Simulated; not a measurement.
A CCSD(T) single point on CH₃FSeSi (`FC1[SiH2][Se]1`).

```yaml
crystal:
  periodic: [false, false, false]
  atoms:
    - {symbol: F, position_ang: [-1.621086, -0.733432, 0.833941]}
    - {symbol: C, position_ang: [-0.555068, -0.729144, -0.011534]}
    - {symbol: Si, position_ang: [0.697863, 0.637509, 0.088881]}
    - {symbol: Se, position_ang: [-0.745236, 0.482362, -1.604025]}
    - {symbol: H, position_ang: [-0.313103, -1.741837, -0.320942]}
    - {symbol: H, position_ang: [0.468904, 1.671318, 1.119767]}
    - {symbol: H, position_ang: [2.129026, 0.345225, -0.151688]}
basis:
  gaussian: {orbitals: def2-SVP}
correlation: {method: ccsd_t}
```

```sh
$ dft run in.yaml --threads 2 --pin off --events-out ev --progress --plain --max-ram 4352MiB
```

The program prints (abridged):

```
Functional definition: HF
903 factors; integrals over basis functions are off by at most 1.1e-3 eV
mean field evaluation 1: about -76933.0831 eV, gradient 2.3e1 eV
mean field evaluation 2: about -76933.1070 eV, gradient 2.3e1 eV
mean field evaluation 4: about -76934.6616 eV, gradient 3.0e0 eV
mean field evaluation 8: about -76934.6989 eV, gradient 4.1e-4 eV
mean field -76934.69889896 eV, -2827.2980363249 hartree, gradient 2.8e-6 eV, S^2 0.000000; 0 other end points of the search recorded, 0 dependent functions left out
16 core orbitals not correlated: weight in the atoms' cores, before any rotation towards them, 1.000 or more for the frozen orbitals, at most 0.000 for the correlated occupied ones
reference -76934.69889896 eV, -2827.2980363249 hartree; 17, 17 occupied and 60, 60 virtual orbitals, 903 factors
second order -17.62295883 eV of doubles, -0.00000000 eV of singles
cycle   1  -17.77250456 eV  change   -1.5e-1 eV  update   1.0e-1
cycle   2  -18.25535335 eV  change   -4.8e-1 eV  update   3.1e-2
cycle   3  -18.35564444 eV  change   -1.0e-1 eV  update   1.6e-2
cycle   4  -18.34576798 eV  change    9.9e-3 eV  update   4.1e-3
cycle   5  -18.34468708 eV  change    1.1e-3 eV  update   2.0e-3
cycle   6  -18.34524548 eV  change   -5.6e-4 eV  update   6.3e-4
cycle   7  -18.34481634 eV  change    4.3e-4 eV  update   2.6e-4
cycle   8  -18.34474996 eV  change    6.6e-5 eV  update   8.2e-5
cycle   9  -18.34478286 eV  change   -3.3e-5 eV  update   3.4e-5
perturbative correction -0.53703113 eV, -0.0197355299 hartree
Total energy: -76953.58071295 eV, -2827.9919301905 hartree
```

Run time 4.4 s (2 threads of an AMD EPYC 7B13 on a shared host); peak host memory 0.33 GiB.

The correlation energy is -18.882 eV, 2.8 % of it from (T); the T1 diagnostic reads 0.0119.
